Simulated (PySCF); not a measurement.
C6H11N.
SMILES with atom numbers: `[CH2:1]=[C:2]1[CH2:3][CH2:4][C@@:5]1([CH3:6])[NH2:7]`

Probes without a nucleus sit at each ring's centroid and 1 Å off its mean plane on both sides; NICS is minus the shielding there, NICSzz its component along the normal. Level: GIAO PBE0/pcSseg-1 (PySCF, non-relativistic, gas phase) on the GFN2-xTB geometry, one conformer.

Ring bond lengths (Å), with Mayer bond orders in brackets: C2–C3 1.504 (1.04), C3–C4 1.540 (1.06), C4–C5 1.549 (0.98), C5–C2 1.525 (0.90).

Q: Give the NICS values of each ring in ppm.

A: 
```tsv
ring	type	NICS(0)	NICS(1), two faces	NICS(1)zz, two faces	rms pucker (Å)	centre to ring atoms, mean (Å)
C2–C3–C4–C5	4-membered carbocycle; formal bonds all single	1.2	-1.2 / -1.0	0.9 / 2.0	0.04	1.08
```

Q: What can be read from them?

A: 
- C2–C3–C4–C5: mean NICS(1)zz 1.5 ppm, near zero. C3, C4, C5 have four or more neighbours, so the value isn't read as a sign of a π ring current.

Q: At the first NICS(1) probe listed for ring C2–C3–C4–C5, 1 Å off the ring, how large is the induced field along the normal in 14.1 T applied along it?

A: NICSzz × B0 = 0.9 ppm × 14.1 T = 13 μT, along the applied field.

Q: How shielded are the nuclei of the rings and their hydrogens (means over atoms taken as equivalent)?

A: 
```json
{"atoms": "C2", "environment": "fully substituted alkene carbon", "σ isotropic (ppm)": "14.1"}
{"atoms": "C3", "environment": "allylic carbon", "σ isotropic (ppm)": "162.5"}
{"atoms": "C4", "environment": "four-membered-ring carbon", "σ isotropic (ppm)": "152.5"}
{"atoms": "C5", "environment": "sp3 carbon bound to nitrogen", "σ isotropic (ppm)": "127.2"}
{"atoms": "H on C3", "environment": "methylene hydrogen", "σ isotropic (ppm)": "29.16"}
{"atoms": "H on C3", "environment": "methylene hydrogen", "σ isotropic (ppm)": "29.15"}
{"atoms": "H on C4", "environment": "methylene hydrogen", "σ isotropic (ppm)": "29.71"}
{"atoms": "H on C4", "environment": "methylene hydrogen", "σ isotropic (ppm)": "29.84"}
```

Conformer computed: `[CH2:1]=[C:2]1[CH2:3][CH2:4][C@@:5]1([CH3:6])[NH2:7]`: H–N7–C5–C4 176°, H–N7–C5–C4 57°.

The PBE0/pcSseg-1 NMR shielding run behind this (18 atoms in its input) took 39 s on one thread (processor not recorded).
